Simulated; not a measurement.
Energy profile

The step: CH₄BCl₂N ([CH3][NH][B]([Cl])[Cl]) → CH₃BClN ([CH3][N][B][Cl]) + HCl; bonds formed: Cl2–H5; bonds broken: B1–Cl2, N3–H5 (atoms numbered as in the saddle structure below).

```
9
angstrom
B -0.7632 -0.6399 0.9032
Cl -0.9612 -2.4139 -1.0287
N -0.0359 -0.0436 0.0259
C 0.7609 1.1068 -0.2688
H -0.2813 -1.0663 -0.7844
Cl -1.6480 -1.1765 2.2239
H 0.7902 1.8007 0.5731
H 0.3554 1.6297 -1.1378
H 1.7830 0.8030 -0.5062
```

Electronic energies by CCSD(T) at an estimated basis limit (MP2 extrapolated from triple and quadruple zeta, plus CCSD(T) − MP2 in triple zeta), on PBE0-D4/def2-TZVP structures; CH4BCl2N, closed shell; no counterpoise correction. Basis: def2-TZVPP and def2-QZVPP; cores frozen in the correlated methods. Extrapolation: Hartree–Fock as exp(−7.88 √X), correlation as X^−2.97.

Task: Give the profile in eV, counted from the start structure. (An estimate is asked for; the value comes from the calculation.)

Result: The calculation gives:
```tsv
point	eV
start structure	0.000
saddle	3.124
end structure	2.357
separated: CH3BClN (linked as [CH3][N][B][Cl]; B1, N3, C4, Cl6, H7, H8, H9; singlet) + HCl (Cl2, H5; singlet)	2.517
```

No T1 diagnostic of these runs exceeds 0.014.

For scale, one of the runs: CCSD(T)/def2-TZVPP, 233 basis functions, launched by `dft run in.yaml --threads 4 --pin off --events-out ev --progress --plain --max-ram 9574MiB`. The run took 3 min on 4 CPU threads of an Intel Xeon (shared host), with 4.1 GiB of host memory at its peak.
